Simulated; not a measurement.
The numbers below are computed, except where a source is named.
Pd, 46 electrons, occupied as [Kr] 4d10. Code: a radial shooting solver on a logarithmic mesh with Libxc functionals. Model: scalar-relativistic Kohn-Sham, PBEsol, spin-polarised, spherical densities, finite nucleus; Fermi nuclear charge, rms radius 4.5318 fm.

Local quantities along the radius. ELF = 1/(1 + alpha^2) is the electron localisation function; alpha = (tau - tau_W)/tau_unif compares the Pauli kinetic energy density with that of the uniform gas (summed over spins); r v_xc is r times the local exchange-correlation potential of spin up (hartree bohr); 4 pi r^2 rho is in e/bohr. tau is taken from the large components.

| r (bohr) | ELF | alpha | r v_xc | 4 pi r^2 rho |
|---|---|---|---|---|
| 0.00126 | 1.000 | 0.02236 | -0.08111 | 1.737 |
| 0.001694 | 0.999 | 0.02257 | -0.09633 | 2.915 |
| 0.002278 | 0.999 | 0.02347 | -0.1171 | 4.824 |
| 0.003063 | 0.999 | 0.02532 | -0.1443 | 7.838 |
| 0.004118 | 0.999 | 0.02857 | -0.1789 | 12.42 |
| 0.005537 | 0.999 | 0.03406 | -0.2217 | 19.04 |
| 0.007384 | 0.998 | 0.04323 | -0.2711 | 27.64 |
| 0.009928 | 0.996 | 0.06031 | -0.3287 | 38.25 |
| 0.01335 | 0.991 | 0.09427 | -0.3896 | 48.97 |
| 0.01795 | 0.972 | 0.1695 | -0.4475 | 56.78 |
| 0.02413 | 0.889 | 0.3538 | -0.4934 | 58.54 |
| 0.03218 | 0.622 | 0.7798 | -0.5209 | 54.45 |
| 0.04327 | 0.337 | 1.403 | -0.5434 | 50.32 |
| 0.05817 | 0.380 | 1.279 | -0.6205 | 55.14 |
| 0.07821 | 0.655 | 0.7263 | -0.7627 | 68.31 |
| 0.1051 | 0.761 | 0.5600 | -0.8684 | 73.53 |
| 0.1414 | 0.549 | 0.9065 | -0.8819 | 60.46 |
| 0.1886 | 0.300 | 1.527 | -0.8769 | 48.93 |
| 0.2535 | 0.561 | 0.8853 | -1.057 | 55.58 |
| 0.3408 | 0.772 | 0.5429 | -1.190 | 55.83 |
| 0.4582 | 0.578 | 0.8552 | -1.087 | 32.89 |
| 0.6161 | 0.180 | 2.132 | -0.8981 | 16.33 |
| 0.8283 | 0.605 | 0.8079 | -1.096 | 16.93 |
| 1.105 | 0.748 | 0.5797 | -1.187 | 15.33 |
| 1.485 | 0.564 | 0.8799 | -1.086 | 8.559 |
| 1.997 | 0.295 | 1.546 | -0.9084 | 3.561 |
| 2.685 | 0.132 | 2.567 | -0.7325 | 1.278 |
| 3.61 | 0.044 | 4.660 | -0.5410 | 0.3746 |
| 4.853 | 0.009 | 10.67 | -0.3868 | 0.07941 |
| 6.473 | 0.001 | 32.00 | -0.2803 | 0.01145 |
| 8.703 | 0.000 | 150.4 | -0.1449 | 0.0008359 |

On this mesh the ELF has minima near r = 0.050, 0.19, 0.62 bohr, which separate the shells, and maxima near 0.11 (0.76), 0.34 (0.77), 1.1 (0.75).

The calculation behind this took 0.25 s of wall time on one thread of Intel Xeon Platinum 8488C. The host was shared with other jobs, which can slow a run.
